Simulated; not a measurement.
Reactions of GeH₆OSSi, SMILES `O[SiH2][GeH2][SH]`.

Computed with an electronic-structure code on PBE0-D4/def2-TZVP structures; ΔE is electronic, products minus reactants. CCSD(T)/CBS is the MP2 limit (def2-TZVPP, def2-QZVPP) plus CCSD(T) − MP2 in def2-TZVPP, frozen cores. This one scheme is used for every species. DFT in def2-TZVPP. Open shells (•) are unrestricted, without spin–orbit coupling. For Ge, Se outer-core shells are correlated without core-valence functions, which leaves a few kJ/mol of doubt a bond. Scalar relativity is left out up to krypton. Each species was taken in one conformer, which may not be the lowest.

| reaction | CCSD(T)/CBS(def2) (kJ/mol) |
| --- | --- |
| `O[SiH2][GeH2][SH]` + H₂ → `[SiH3][GeH2][SH]` + H₂O | 55 |
| `O[SiH2][GeH2][SH]` + H₂ → `[SH][GeH3]` + `O[SiH3]` | ? |
| `O[SiH2][GeH2][SH]` + H₂ → `O[SiH2][GeH3]` + H₂S | 24 |
| `O[SiH2][GeH2][SH]` → `[GeH2]` + `O[SiH2]S` | 152 |
| `O[SiH2][GeH2][SH]` + H–F → `[F][GeH2][SH]` + `O[SiH3]` | -47 |
| `O[SiH2][GeH2][SH]` + `C[SeH]` → `C[Se][SiH2]O` + `[SH][GeH3]` | -57 |
| `O[SiH2][GeH2][SH]` → `[SH][GeH2]`• + `O[SiH2]`• | 315 |
| `O[SiH2][GeH2][SH]` → `[OH][GeH2][SH]` + `[SiH2]` | 298 |
| `O[SiH2][GeH2][SH]` → `O[SiH]` + `[SH][GeH3]` | ? |
| `O[SiH2][GeH2][SH]` → `[OH][GeH]([SiH3])[SH]` | ? |

(1) Fill in the missing values. (An estimate is asked.)

Largest T1 diagnostic: 0.016, for `O[SiH]`.

## Answers

(1) The program gave: `O[SiH2][GeH2][SH]` + H₂ → `[SH][GeH3]` + `O[SiH3]`: -6.9 kJ/mol; `O[SiH2][GeH2][SH]` → `O[SiH]` + `[SH][GeH3]`: +194.3 kJ/mol; `O[SiH2][GeH2][SH]` → `[OH][GeH]([SiH3])[SH]`: +43.0 kJ/mol.

Wall times of runs on species here (2 to 10 atoms): PBE0-D4/def2-TZVPP single point (20 runs), 0.05 to 7 s each; PBE0-D4/def2-TZVP relaxation (20 runs), 0.15 s to 2.2 min each; CCSD(T)/def2-TZVPP single point (20 runs), 0.1 s to 3.1 min each; PBE0-D4/def2-TZVP vibrational analysis (17 runs), 0.15 s to 3.3 min each. They ran on 2 to 4 threads of various AMD EPYC, Arm Neoverse and Intel Xeon processors (where recorded). Some hosts were shared, so the times are rough. The program was a development build.
